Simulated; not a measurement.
Reactions of FH5O2Si2, SMILES `O[SiH2][SiH](O)F`.

Computed with an electronic-structure code on PBE0-D4/def2-TZVP structures; ΔE is electronic, products minus reactants. CCSD(T)/CBS is the MP2 limit (def2-TZVPP, def2-QZVPP) plus CCSD(T) − MP2 in def2-TZVPP, frozen cores. This one scheme is used for every species. DFT in def2-TZVPP. For Ge outer-core shells are correlated without core-valence functions, which leaves a few kJ/mol of doubt a bond. Scalar relativity is left out up to krypton. Each species was taken in one conformer, which may not be the lowest.

```json
{"reaction": "`O[SiH2][SiH](O)F` + `[CH3][AlH][OH]` → `[CH3][AlH][O][SiH2]O` + `O[SiH2]F`", "B2PLYP (kJ/mol)": "-157"}
{"reaction": "`O[SiH2][SiH](O)F` + H–F → `O[SiH](F)[SiH2]F` + H₂O", "B2PLYP (kJ/mol)": "-40"}
{"reaction": "`O[SiH2][SiH](O)F` → `O[SiH2]O[SiH2]F`", "B2PLYP (kJ/mol)": "-151"}
{"reaction": "`O[SiH2][SiH](O)F` + `O[SiH](O)S` → `O[SiH](O)S[SiH](O)F` + `O[SiH3]`", "B2PLYP (kJ/mol)": "-98"}
{"reaction": "`O[SiH2][SiH](O)F` + `C[SiH](Cl)[GeH3]` → `C[SiH2][SiH](O)F` + `O[SiH](Cl)[GeH3]`", "B2PLYP (kJ/mol)": "-11"}
{"reaction": "`O[SiH2][SiH](O)F` + H₂ → `O[SiH2][SiH2]O` + H–F", "B2PLYP (kJ/mol)": "135"}
{"reaction": "`O[SiH2][SiH](O)F` + `C[O][Ge]([OH])([F])[Cl]` → `CO[SiH2][SiH](O)F` + `[OH][Ge]([OH])([F])[Cl]`", "B2PLYP (kJ/mol)": "0"}
{"reaction": "`O[SiH2][SiH](O)F` + `[SiH3]N[SiH](Cl)Cl` → `O[SiH2]N[SiH3]` + `O[SiH](F)[SiH](Cl)Cl`", "B2PLYP (kJ/mol)": "-4"}
{"reaction": "`O[SiH2][SiH](O)F` + CH₃SH → `CS[SiH](O)F` + `O[SiH3]`", "B2PLYP (kJ/mol)": "-84"}
{"reaction": "`O[SiH2][SiH](O)F` → `O[SiH](O)F` + `[SiH2]`", "B2PLYP (kJ/mol)": "176"}
```

Q: Give the CCSD(T)/CBS values in the same order. (An estimate is asked.)

A: the program gave: -153, -37, -148, -101, -10, 131, 2, -4, -85, 180 kJ/mol.

Largest T1 diagnostic: 0.014, for `[SiH2]`.

Wall times of runs on species here (2 to 12 atoms): CCSD(T)/def2-QZVPP single point (6 runs), 0.15 to 14 s each on 2 to 4 threads, plus one NVIDIA H100 GPU for one of the runs; PBE0-D4/def2-TZVP vibrational analysis (18 runs), 0.15 s to 4.6 min each on 2 to 4 threads. They ran on various Arm Neoverse and Intel Xeon processors (where recorded). Some hosts and some GPUs were shared with other jobs. The program was a development build.
